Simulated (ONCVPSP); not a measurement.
Hardness and transferability of assorted potentials

Generated with ld1.x 7.5 (TM, RRKJ, ultrasoft, PAW), atompaw 4.2 or ONCVPSP 4.0.1. The cutoff is in Ry: for ld1.x and atompaw files where the sum of valence levels is converged to 10 mRy in a Bessel basis, for ONCV files where the hardest occupied wave has 1 mHa per electron of residual kinetic energy. The error is the largest all-electron minus pseudo excitation energy over each file’s own four to seven test configurations (ionisations up to +4, promotions, holes and added fractions of an electron), all of which were solved. The labels leave out finer settings (local radius, basis sizes, second energies), which also bear on the numbers. Spin-polarised tests are not counted. The rows are a selection from randomly drawn settings: files with unsolved tests, undetermined cutoffs or missed reference levels are left out.

A true bound ghost makes a file unfit for plane-wave use even where its test errors are small: the radial tests pick states by their node count and pass the ghost by.

```csv
element,potential,cutoff (Ry),largest error (meV),bound ghosts
B,"ONCV, PBEsol, scalar-relativistic, rc 1.30/3.60/2.80 (spd), local smoothed, core correction no, reference 2s2 2p0.5, qcut 6/4.5/3.7, projectors 1/1/2",25,+233,none
Ar,"ONCV, LDA (Perdew-Wang 92), scalar-relativistic, rc 1.00/1.30 (sp), local smoothed, core correction yes, reference 3s2 3p4, qcut 5.7/6.9, projectors 3/2",121,+17,s
Se,"ONCV, PBEsol, scalar-relativistic, rc 1.60/1.70/1.60 (spd), local d, core correction yes, reference 4s2 4p4, qcut 3.4/5.7/5.9, projectors 1/1/0",77,-116,none
Nb,"ONCV, LDA (Perdew-Wang 92), scalar-relativistic, rc 1.90/1.50/2.65 (spd), local smoothed, core correction no, reference 4s2 4p6 4d3 5s2, qcut 6.8/9.2/6.4, projectors 2/2/2",53,+12,none
Ru,"ONCV, PBE, scalar-relativistic, rc 1.50/1.50/1.50 (spd), local s, core correction yes, reference 4s2 4p6 4d5, qcut 9.9/8.8/6.2, projectors 0/2/2",61,+233,none
Pd,"ONCV, LDA (Perdew-Wang 92), scalar-relativistic, rc 1.20/1.50/1.70 (spd), local smoothed, core correction no, reference 4s2 4p6 4d9 5s1, qcut 8.1/11/9.2, projectors 2/2/2",63,-7.0,none
Ba,"ONCV, LDA (Perdew-Zunger), scalar-relativistic, rc 3.10/3.55/3.90 (spd), local smoothed, core correction yes, reference 5s2 5p6 6s1 6p1, qcut 4.4/4.4/2.7, projectors 2/2/1",10,-36,none
```

**Question.** Fill in the row for Th: ONCV, BLYP, scalar-relativistic, rc 2.80/2.00/3.25/2.50 (spdf), local smoothed, core correction yes, reference 6s2 6p6 6d2 7s2, qcut 3.5/3.5/3.8/4.7, projectors 2/2/3/3.

**Answer.** cutoff 84 Ry, largest error -20 meV, bound ghosts: none.

Cost: 8 timed runs behind this needed 1.9 to 6 s of wall time each (median 3.2 s), on one thread (processor not recorded).
